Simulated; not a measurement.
Reactions of `[NH2][SnH]1[CH2][S]1`.

Computed with an electronic-structure code on PBE0-D4/def2-TZVP structures; ΔE is electronic, products minus reactants. CBS: MP2 limit from def2 TZ/QZ plus the TZ coupled-cluster correction, frozen cores. This one scheme is used for every species, atoms too. Functionals use def2-TZVPP. No spin–orbit coupling; open shells (•) take unrestricted orbitals. Spin–orbit coupling would lower the free atoms: a little for C, S; strongly for Sn. def2 core potentials past Kr. Bonds to Sn are less sure, by a few kJ/mol each and by 10 to 20 or more in all where they break to atoms, as the def2 sets lack core-valence functions. One conformer a species, not always the lowest.

```json
{"reaction": "`[NH2][SnH]1[CH2][S]1` → C• + 5 H• + N• + S• + Sn•", "ωB97X-V (kJ/mol)": "2826", "CCSD(T)/CBS(def2) (kJ/mol)": "2828"}
{"reaction": "`[NH2][SnH]1[CH2][S]1` + H₂O → `[OH][SnH]1[CH2][S]1` + NH₃", "ωB97X-V (kJ/mol)": "-23", "CCSD(T)/CBS(def2) (kJ/mol)": "-19"}
{"reaction": "`[NH2][SnH]1[CH2][S]1` + H₂ → `[CH2]1[S][SnH2]1` + NH₃", "ωB97X-V (kJ/mol)": "-28", "CCSD(T)/CBS(def2) (kJ/mol)": "-24"}
{"reaction": "`[NH2][SnH]1[CH2][S]1` + `F[SiH3]` → `F[SiH2][SnH]1[CH2][S]1` + NH₃", "ωB97X-V (kJ/mol)": "-33", "CCSD(T)/CBS(def2) (kJ/mol)": "-38"}
```

Largest T1 diagnostic: 0.014, for `[OH][SnH]1[CH2][S]1`.

Wall-clock times of runs on species here (2 to 10 atoms): PBE0-D4/def2-TZVPP single point (8 runs), 0.05 to 5.5 s each; CCSD(T)/def2-TZVPP single point (8 runs), 0.1 s to 2.7 min each. They ran on 2 to 4 threads of various AMD EPYC and Arm Neoverse processors (where recorded). Some hosts were shared, so the times are rough. The program was a development build.
